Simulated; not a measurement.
Reaction (ligand exchange at the Si–O bond): `O[Si](O)(O)[O][InH2]` + `BO` → `BO[Si](O)(O)O` + `[OH][InH2]`

Calculated with an electronic-structure code (gas phase, PBE0-D4/def2-TZVP geometries, no zero-point term in ΔE). CBS: MP2 limit from def2 TZ/QZ plus the TZ coupled-cluster correction, frozen cores. This one scheme is used for every species. DFT in def2-TZVPP. B3LYP here is the variant with VWN-RPA as its local correlation; programs differ in this. HSE06 is defined as in plane-wave codes. Elements past krypton have def2 core potentials. For In outer-core shells are correlated without core-valence functions, which leaves a few kJ/mol of doubt a bond. Each species was taken in one conformer, which may not be the lowest. Close contacts that the SMILES don't draw, and that count in the energies: In···O 2.42 Å in `O[Si](O)(O)[O][InH2]`.

(1) Is it downhill or uphill in electronic energy at CCSD(T)/CBS, and by how much? (Best estimate.)

(2) What do these levels give: B97M-V, PBE0-D4, B3LYP-D4, r2SCAN0-D4, BHLYP-D4, B2PLYP, HSE06, BHLYP, SCS-MP2/def2-TZVPP, MP2/def2-QZVPP, SCS-MP2/def2-QZVPP, CCSD/CBS(def2)? (Best estimate.)

Largest T1 diagnostic among the species: 0.017.

Answers

(1) Computed: Uphill: ΔE = +59.6 kJ/mol.

(2) Computed: B97M-V 54.0, PBE0-D4 53.5, B3LYP-D4 47.2, r2SCAN0-D4 56.7, BHLYP-D4 52.9, B2PLYP 49.8, HSE06 51.5, BHLYP 48.2, SCS-MP2/def2-TZVPP 56.1, MP2/def2-QZVPP 59.2, SCS-MP2/def2-QZVPP 56.5, CCSD/CBS(def2) 57.7 kJ/mol.

The D4 term adds +3.3 kJ/mol with B3LYP and +1.8 kJ/mol with PBE0; it sums over pairs of atoms, weighted by their polarisabilities, and B3LYP, whose exchange is more repulsive, gets the larger term. From BLYP to BHLYP (50 % exact exchange), in def2-TZVPP and without D4, ΔE moves by +9.2 kJ/mol.

Wall times of runs on species here (5 to 11 atoms): BHLYP-D4/def2-TZVPP single point (4 runs), 0.66 to 5.5 s each on 2 to 4 threads; r2SCAN0-D4/def2-TZVPP single point (4 runs), 1.3 to 8.5 s each on 2 to 4 threads; MP2/def2-QZVPP single point (2 runs), 25 to 31 s each on 4 threads; CCSD(T)/def2-TZVPP single point (4 runs), 2.5 s to 9.3 min each on 2 to 4 threads. They ran on various AMD EPYC and Arm Neoverse processors (where recorded). Some hosts were shared with other jobs. The program was a development build.
